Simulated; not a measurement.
Reactions of `[SiH3]CN[SiH2]Cl`.

Computed with an electronic-structure code on PBE0-D4/def2-TZVP structures; ΔE is electronic, products minus reactants. CCSD(T)/CBS is the MP2 limit (def2-TZVPP, def2-QZVPP) plus CCSD(T) − MP2 in def2-TZVPP, frozen cores. For Ge outer-core shells are correlated without core-valence functions, which leaves a few kJ/mol of doubt a bond. Scalar relativity is left out up to krypton. Each species was taken in one conformer, which may not be the lowest.

Task: Order these by ΔE at CCSD(T)/CBS, lowest first. (An estimate is asked.)
A. `[SiH3]CN[SiH2]Cl` + `F[SiH](F)S` → `F[SiH](F)S[SiH2]Cl` + `NC[SiH3]`
B. `[SiH3]CN[SiH2]Cl` + `O[Si]1(O)CO1` → `O[Si]1(O[SiH3])CO1` + `CN[SiH2]Cl`
C. `[SiH3]CN[SiH2]Cl` + `[F][GeH3]` → `[F][GeH2][SiH2]Cl` + `NC[SiH3]`
D. `[SiH3]CN[SiH2]Cl` + `BO[SiH2]S` → `BO[SiH2]S[SiH3]` + `CN[SiH2]Cl`

Result: B (-1.22 eV), D (-0.81 eV), A (+0.02 eV), C (+0.64 eV).

Largest T1 diagnostic: 0.013, for `BO[SiH2]S[SiH3]`.

Wall-clock times of runs on species here: PBE0-D4/def2-TZVP vibrational analysis (8 runs), 36 s to 3 min each. They ran on 2 to 4 threads of various Arm Neoverse and Intel Xeon processors (where recorded). Some shared hosts; development build.
